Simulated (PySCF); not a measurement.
C3H2, SMILES [C][C][CH2] (connectivity only; charge and spin as stated), neutral, multiplicity 1. Heavy atoms are numbered as in [CH2:1][C:2][C:5]. Hydrogens are named by the atom that carries them.

Coordinates come from a PBE0-D3(BJ)/def2-TZVP optimisation.

The numbers are results of PBE/def2-TZVPD in PySCF, not measurements.

Mulliken values depend strongly on the basis, most of all with diffuse functions as here. ESP charges are fitted to the potential on shells at 1.4 to 2.0 van der Waals radii. Atomic charges (e), one atom of each kind:

```tsv
atom	ESP fit	Mulliken	IAO	meta-Löwdin
C1 (CH2)	___	-0.43	-0.16	-0.10
C2	___	0.32	-0.09	-0.08
H on C1	___	0.24	0.19	0.16
C5	___	-0.36	-0.13	-0.14
```

Problem. Fill in the missing entries. (An estimate is asked for; the answer gives what the named calculation found.)

Solution. 
- C1 (CH2), ESP fit: -0.26
- C2, ESP fit: 0.38
- H on C1, ESP fit: 0.17
- C5, ESP fit: -0.47
